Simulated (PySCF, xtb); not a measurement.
C3H5FO2, SMILES C(=O)([C@H](C)F)O.

GFN2-xTB (xtb 6.7.1) at its own geometry gives an orbital gap of 4.89 eV and a dipole moment of 0.67 D.

Coordinates come from a PBE0-D3(BJ)/def2-SVP optimisation. The values are those of a single conformer.

Problem. What does PySCF with PBE/def2-TZVP give? (The exact figures need the calculation; the answer reports its results.)

Solution. gap 5.37 eV (levels -6.62 and -1.25 eV), dipole 0.09 D.
